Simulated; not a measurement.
Mo IX, 34 electrons, occupied as [Ar] 3d10 4s2 4p4 (the NIST ground configuration).

All-electron calculation, scalar-relativistic Kohn-Sham, BLYP, spin-polarised, spherical densities, finite nucleus; open shells are filled with parallel spins first (spin-orbit coupling, left out, can overturn this in heavy ions); Fermi nuclear charge, rms radius 4.4091 fm. Program: a radial shooting solver on a logarithmic mesh with Libxc functionals.

Energy parts (eV):
| part | energy |
|---|---|
| total | -109700.880 |
| kinetic | 113132.695 |
| electron-nucleus | -259799.236 |
| Hartree | 40224.895 |
| exchange-correlation | -3259.234 |

Orbitals (lengths in bohr, moments of r in powers of bohr; <r^-3> diverges for s and p1/2):
| orbital | occ. | eigenvalue (eV) | <r^-3> | <r^4> | <r^2> | <r> |
|---|---|---|---|---|---|---|
| 1s up | 1 | -19962.53 | - | 7.207e-06 | 0.001669 | 0.03517 |
| 1s down | 1 | -19962.11 | - | 7.206e-06 | 0.001669 | 0.03517 |
| 2s up | 1 | -2936.064 | - | 0.001334 | 0.02784 | 0.1537 |
| 2s down | 1 | -2935.815 | - | 0.001334 | 0.02784 | 0.1537 |
| 2p up | 3 | -2639.815 | 2554 | 0.0009554 | 0.02191 | 0.1339 |
| 2p down | 3 | -2639.417 | 2553 | 0.0009554 | 0.02191 | 0.1339 |
| 3s up | 1 | -609.0308 | - | 0.06807 | 0.2098 | 0.4280 |
| 3s down | 1 | -608.5479 | - | 0.06787 | 0.2097 | 0.4279 |
| 3p up | 3 | -511.8916 | 427.6 | 0.07479 | 0.2144 | 0.4293 |
| 3p down | 3 | -511.3483 | 427.7 | 0.07445 | 0.2141 | 0.4291 |
| 3d up | 5 | -353.9524 | 57.02 | 0.08015 | 0.2044 | 0.4126 |
| 3d down | 5 | -353.3794 | 57.09 | 0.07932 | 0.2036 | 0.4120 |
| 4s up | 1 | -185.7744 | - | 2.064 | 1.198 | 1.032 |
| 4s down | 1 | -182.6035 | - | 2.081 | 1.200 | 1.033 |
| 4p up | 3 | -157.0194 | 78.59 | 2.780 | 1.378 | 1.104 |
| 4p down | 1 | -153.8721 | 78.61 | 2.834 | 1.387 | 1.107 |

The highest occupied level is 4p down at -153.87 eV. The density falls to 0.001 e/bohr^3 at r = 2.40 bohr. Spin moment in Bohr magnetons: 2. For comparison, the ionisation energy in NIST's Atomic Spectra Database is 164.1 eV (measured). In exact Kohn-Sham theory the highest level is minus the ionisation energy, but local and semilocal functionals leave it too shallow, through self-interaction and a potential that decays too fast; potentials with the right tail come closer. The electron density at the nucleus is 9.277e+04 e/bohr^3 (large components only). The spin density at the nucleus is -1.450 e/bohr^3 (1s -1.058, 2s 0.258, 3s 0.263, 4s -0.913).

The calculation behind this took 0.27 s of wall time on one thread (processor not recorded).
